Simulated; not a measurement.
Program: an electronic-structure code.

Input file:

```yaml
crystal:
  periodic: [false, false, false]
  atoms:
    - { symbol: W, position_ang: [-0.262429, -0.014144, -0.076091] }
    - { symbol: O, position_ang: [-0.409763, 0.211142, 1.810041] }
    - { symbol: H, position_ang: [-0.33363, -0.561873, 2.39108] }
    - { symbol: H, position_ang: [1.111087, 0.650469, -0.807745] }
    - { symbol: F, position_ang: [-0.557661, 1.841739, -0.048036] }
    - { symbol: H, position_ang: [-1.872574, 0.127582, -0.5757] }
    - { symbol: F, position_ang: [0.306727, -1.713753, 0.522032] }
    - { symbol: F, position_ang: [-0.272024, -0.935265, -1.708909] }
    - { symbol: Br, position_ang: [2.783985, 1.514866, 2.135081] }
    - { symbol: H, position_ang: [1.390483, 1.508134, 2.457047] }
basis:
  gaussian: { orbitals: def2-SVP }
hamiltonian:
  xc: b3lyp
  dispersion: d4
neb:
  order_check: false
  images: 2
  f_tol: 0.05
  max_iterations: 8
  climbing: true
  final_atoms:
    - { symbol: W, position_ang: [0.21708578, 0.06040954, -0.06581274] }
    - { symbol: O, position_ang: [-0.12750157, 0.76065468, 2.07040604] }
    - { symbol: H, position_ang: [-0.82250788, 1.4395161, 2.10901497] }
    - { symbol: H, position_ang: [0.70264157, -1.14056661, 1.02465856] }
    - { symbol: F, position_ang: [-1.25457047, 1.25132833, 7.673e-05] }
    - { symbol: H, position_ang: [-0.88519585, -0.99501922, 0.66916593] }
    - { symbol: F, position_ang: [0.28752143, -1.45562819, -1.13600964] }
    - { symbol: F, position_ang: [0.61501409, 0.82752206, -1.76977542] }
    - { symbol: Br, position_ang: [2.49254417, 0.81370288, 0.6456541] }
    - { symbol: H, position_ang: [0.65916972, 1.06697743, 2.55142147] }
  initial_path:
    images:
      - { positions_ang: [[-0.262429, -0.014144, -0.076091], [-0.409763, 0.211142, 1.810041], [-0.33363, -0.561873, 2.39108], [1.111087, 0.650469, -0.807745], [-0.557661, 1.841739, -0.048036], [-1.872574, 0.127582, -0.5757], [0.306727, -1.713753, 0.522032], [-0.272024, -0.935265, -1.708909], [2.783985, 1.514866, 2.135081], [1.390483, 1.508134, 2.457047]] }
      - { positions_ang: [[-0.09105826, -0.01271365, -0.02068779], [-0.11537022, 0.08464959, 2.13432568], [-0.68930897, -0.36749099, 2.56536715], [1.51312912, 0.22810114, -0.28347957], [-0.21049472, 1.83894183, -0.02898369], [-1.77412197, 0.01525122, -0.168317], [0.1196862, -1.8122778, 0.19633411], [-0.11429102, -0.33774335, -1.79799983], [2.1689345, 1.83643745, 1.28008344], [1.07709633, 1.15574157, 2.22215749]] }
      - { positions_ang: [[0.06878, 0.01213753, -0.0172617], [-0.02128308, 0.26782048, 2.22111403], [-0.85226826, 0.29963871, 2.47134547], [1.37698064, -0.36891073, 0.32732162], [-0.44279788, 1.64213827, -0.01294611], [-1.44499592, -0.35894918, 0.24663831], [0.11328435, -1.7262362, -0.35634643], [0.18138835, 0.24985234, -1.81828864], [2.07178756, 1.60271641, 0.78360781], [0.83332524, 1.00868938, 2.25361565]] }
      - { positions_ang: [[0.21708578, 0.06040954, -0.06581274], [-0.12750157, 0.76065468, 2.07040604], [-0.82250788, 1.4395161, 2.10901497], [0.70264157, -1.14056661, 1.02465856], [-1.25457047, 1.25132833, 7.673e-05], [-0.88519585, -0.99501922, 0.66916593], [0.28752143, -1.45562819, -1.13600964], [0.61501409, 0.82752206, -1.76977542], [2.49254417, 0.81370288, 0.6456541], [0.65916972, 1.06697743, 2.55142147]] }
  n_images: 5
```

Command:

```bash
$ dft run input.yaml --threads 4 --pin off --max-ram 5120MiB --backend cpu --events-out ev --progress --plain --runs-dir out
```

**Question.** What happens when this is run?

**Answer.** The program refused the input.

```
Error: YAML parse error: error: line 42 column 3: unknown field `n_images`, expected one of images, spring, climbing, order_check, relax_end_points, f_tol, exx_force_gate, max_iterations, max_displacement, density_extrapolation, optimiser, initial_path, freeze_fraction, magnetization_jump, magnetization_bend, levels_near_fermi, parallel_images, constraints, final_atoms
  --> <input>:42:3
   |
40 |       - { positions_ang: [[0.06878, 0.01213753, -0.0172617], [-0.02…
41 |       - { positions_ang: [[0.21708578, 0.06040954, -0.06581274], [-…
42 |   n_images: 5
   |   ^ unknown field `n_images`, expected one of images, spring, climbing, order_check, relax_end_points, f_tol, exx_force_gate, max_iterations, max_displacement, density_extrapolation, optimiser, initial_path, freeze_fraction, magnetization_jump, magnetization_bend, levels_near_fermi, parallel_images, constraints, final_atoms
```

Cost: the B3LYP-D4/def2-SVP path search behind this (10 atoms in its input) lasted 0.02 s of wall time on 4 threads of Arm Neoverse V2. The host was shared, so the time is rough. The program was a development build.
